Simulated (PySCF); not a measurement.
# Ionisation energy along the 11-electron series

Calculated with PySCF 2.14 and a two-component X2C-1e Hamiltonian (Gaussian nucleus, no Breit or QED terms), each ion in its own even-tempered basis scaled to its charge; GMP2 freezes 1s2 and drops the highest virtual spinors. Values in eV. NIST values: (m) measured, (s) semi-empirical, (t) theoretical.

```json
{"ion": "Am⁸⁴⁺", "configuration": "[Ne] 3s1", "GHF (spin-free)": "13211.1", "GMP2 (spin-free)": "13212.0", "GHF (screened spin-orbit)": "13207.8", "GMP2 (screened spin-orbit)": "13208.7", "NIST": "13190 ± 200 (t)"}
{"ion": "Bk⁸⁶⁺", "configuration": "[Ne] 3s1", "GHF (spin-free)": "13931.8", "GMP2 (spin-free)": "13932.8", "GHF (screened spin-orbit)": "13928.0", "GMP2 (screened spin-orbit)": "13928.9", "NIST": "13910 ± 240 (t)"}
```

Q: Fill in the row of Cm⁸⁵⁺.

A: configuration: [Ne] 3s1; GHF (spin-free): 13567.8; GMP2 (spin-free): 13568.7; GHF (screened spin-orbit): 13564.2; GMP2 (screened spin-orbit): 13565.2; NIST: 13550 ± 220 (t).
